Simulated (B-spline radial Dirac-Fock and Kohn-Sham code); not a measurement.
Auger decay of the 3d5/2 hole in No⁵⁺

System: nobelium as No⁵⁺ in the configuration 1s2 2s2 2p6 3s2 3p6 3d10 4s2 4p6 4d10 4f14 5s2 5p6 5d10 5f11 6s2 6p6.

Input of the calculation (task.json; shells as n, l, electrons):

```json
{"items": [{
  "Z": 102,
  "q": 5,
  "cfg": [[1, 0, 2], [2, 0, 2], [2, 1, 6], [3, 0, 2], [3, 1, 6], [3, 2, 10], [4, 0, 2], [4, 1, 6], [4, 2, 10], [4, 3, 14], [5, 0, 2], [5, 1, 6], [5, 2, 10], [5, 3, 11], [6, 0, 2], [6, 1, 6]],
  "A": 259,
  "rrms": 5.8989,
  "do": ["binding", "quiet", "decay"],
  "holes": ["K", "L1", "L2", "L3", "M1", "M2", "M3", "M4", "M5", "N1", "N2", "N3", "N4", "N5", "N6", "N7"]
}]}
```

Run with: `python xray_run.py task.json out`

These are calculated numbers from a radial atomic solver; the model is one-electron (LDA, Dirac) transition rates at Dirac-Fock energies. Kinetic energies are configuration averages from the vacuum level; the two-hole energies are estimated from single-hole states.

```
transition  kinetic energy (eV)  width (meV)  share (%)
   M5-N1N5               1442.1          137        3.0
   M5-N2N5               1648.3          137        3.0
   M5-N3N5               2076.2          188        4.1
   M5-N4N5               2396.5          275        6.0
   M5-N5N5               2471.8          299        6.5
   M5-N4N7                    –          171        3.7
   M5-N5N6                    –          269        5.9
   M5-N5N7                    –          436        9.5
   M5-N6N7                    –          794       17.3
   M5-N7N7                    –          539       11.7
```

A dash stands for an energy that rests on an unreliable hole state.

The listed channels hold 71 % of the non-radiative rate. Summed by principal shells, of 4.59 eV in all: MNN 77.3 %, MNO 20.4 %, MOO 1.4 %, MNP 0.8 %.
